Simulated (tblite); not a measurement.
Q: Write Cartesian coordinates for `NCC1=C[SiH2]C1([SiH3])[SiH3]` as optimised with GFN2-xTB.

A: 
```xyz
21
C4H13NSi3 angstrom
N      2.4900    1.1118    0.1091
C      1.5359    0.5856    1.0834
C      0.6193   -0.4519    0.5137
C      0.8081   -1.7803    0.4311
Si    -0.7839   -2.1002   -0.5024
C     -0.6980   -0.1767   -0.1682
Si    -2.0037    0.4895    1.0402
Si    -0.5596    0.9186   -1.7105
H      1.9955    1.5783   -0.6444
H      3.0144    0.3440   -0.2995
H      0.9589    1.4297    1.4713
H      2.1202    0.1540    1.9030
H      1.6430   -2.3420    0.8195
H     -1.8528   -2.8334    0.1730
H     -0.6727   -2.5070   -1.9034
H     -1.7268    1.8785    1.4234
H     -3.3160    0.4299    0.3924
H     -2.0127   -0.3292    2.2566
H      0.5270    0.4348   -2.5744
H     -1.8206    0.8657   -2.4510
H     -0.2745    2.3173   -1.3633
```

Orientation and origin are arbitrary. Atoms count from 1 in this order. Si5 (SiH2 silicon) has angles from 73.1° to 118.5°. Si7 (SiH3 silicon) is tetrahedral (angles from 108.2° to 111.6°). The 4 C–Si bonds span 1.873 Å (C4–Si5, drawn single) to 1.954 Å (Si5–C6, drawn single), a spread of 0.081 Å. The 3 C–C bonds span 1.344 Å (C3=C4, drawn double) to 1.509 Å (C3–C6, drawn single), a spread of 0.165 Å.

Bonds between heavy atoms (Å): N1–C2 1.462, C2–C3 1.497, C3=C4 1.344, C4–Si5 1.873, Si5–C6 1.954, C6–Si7 1.900, C6–Si8 1.897, C3–C6 1.509.

Computed geometry: GFN2-xTB, gas phase.

Point group: C1 (no symmetry element, even within 0.4 Å). Its GFN2-xTB frequencies are all real (lowest 37 cm⁻¹). The numbers are those of one conformer (H–N1–C2–C3 63° and -55°, N1–C2–C3–C4 88°). 2 starts were optimised and ended at 0.00 and 0.56 kcal/mol (GFN2-xTB); the lowest of these is shown.

Wall time of the runs with 21 atoms in the input: GFN2-xTB harmonic vibrations run, 1.2 s; GFN2-xTB geometry optimisation, 1.4 s. They ran on one thread of Arm Neoverse V1. This isn't a like-for-like benchmark. The hosts were shared, so the times are rough.
